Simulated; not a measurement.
The gradient vanishes at this geometry of C3H7Al, reached from a start meant as C3H7Al.

```xyz
11

C     -0.4249     0.9564    -0.2568
C      0.8932     0.6752    -0.1545
Al     1.7232    -1.0268     0.3043
C     -1.5641     0.0117    -0.0382
H      0.8654    -2.3389     0.6240
H      3.3187    -1.1024     0.3601
H      1.5651     1.5209    -0.3580
H     -0.7338     1.9774    -0.5277
H     -1.2256    -0.9983     0.2304
H     -2.2278     0.3826     0.7606
H     -2.1896    -0.0578    -0.9439
```
Charge 0, spin multiplicity 1.

Problem. Minimum or saddle, according to PBE/def2-TZVP, restricted as run?

Solution. Minimum. Modes (cm⁻¹): 121, 172, 187, 261, 413, 526, 579, 654, 679, 776, 909, 989 (the lowest ones). Another start of this set ends 7.24 kcal/mol lower at this level (the intended structure, SMILES C=[CH][AlH][CH3]; Cs).  The multiplicity was held at 1; other spin states were not compared, and one may lie lower.
